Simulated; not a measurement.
C10H22Ge2N2, SMILES [N]1(C=C[N]([Ge]([CH3])([CH3])[CH3])C=C1)[Ge]([CH3])([CH3])[CH3].

Coordinates come from a PBE0-D3(BJ)/def2-SVP optimisation. The values are those of a single conformer.

These are PBE0-D3(BJ)/def2-SVP run with values and carry that method's errors.

Each state was relaxed at this level (stationary points, no frequency check), unrestricted for open shells, gas phase, no zero-point terms. λ is the four-point inner reorganisation energy.

Question: Estimate the ionisation, attachment and triplet energies that can be given, with their reorganisation energies. (The exact figures need the calculation; the answer reports its results.)

Answer: 
| quantity | at the neutral's geometry (eV) | adiabatic (eV) | at the other state's geometry (eV) | relaxation of that state (meV) | relaxation of the neutral (meV) | λ (meV) |
|---|---|---|---|---|---|---|
| ionisation energy | 5.20 | 4.59 | 4.09 | 610 | 491 | 1101 |
| T1 energy | 2.07 | 1.48 | 0.92 | 585 | 557 | 1142 |
